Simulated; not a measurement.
Reactions of CH₅GaO₃, SMILES `C[O][Ga]([OH])[OH]`.

Calculated with an electronic-structure code (gas phase, PBE0-D4/def2-TZVP geometries, no zero-point term in ΔE). CBS: MP2 limit from def2 TZ/QZ plus the TZ coupled-cluster correction, frozen cores. This one scheme is used for every species. DFT in def2-TZVPP. B3LYP here is the variant with VWN-RPA as its local correlation; programs differ in this. For Ga, Mg outer-core shells are correlated without core-valence functions, which leaves a few kJ/mol of doubt a bond. Scalar relativity is left out up to krypton. Each species was taken in one conformer, which may not be the lowest.

```tsv
reaction	B3LYP-D4 (kJ/mol)	HF/CBS(def2) (kJ/mol)
`C[O][Ga]([OH])[OH]` + `C[CH2][MgH]` → `C[CH2][Mg][CH3]` + `[OH][Ga]([OH])[OH]`	-82	-70
`C[O][Ga]([OH])[OH]` → `[OH][GaH][OH]` + `C=O`	141	131
`C[O][Ga]([OH])[OH]` + H₂ → `[OH][GaH][OH]` + CH₃OH	25	14
`C[O][Ga]([OH])[OH]` + `OB(O)Cl` → `COB(O)Cl` + `[OH][Ga]([OH])[OH]`	-8	-7
`C[O][Ga]([OH])[OH]` + H₂O → `[OH][Ga]([OH])[OH]` + CH₃OH	-4	-9
```

Q: Give the CCSD(T)/CBS values in the same order. (An estimate is asked.)

A: Computed: -99, 152, 27, -10, -3 kJ/mol.

Largest T1 diagnostic: 0.015, for `C=O`.

Wall-clock times of runs on species here (2 to 12 atoms): PBE0-D4/def2-TZVPP single point (11 runs), 0.05 to 10 s each; PBE0-D4/def2-TZVP vibrational analysis (9 runs), 0.15 s to 4 min each. They ran on 2 to 4 threads of various AMD EPYC and Arm Neoverse processors (where recorded). Some hosts were shared with other jobs. The program was a development build.
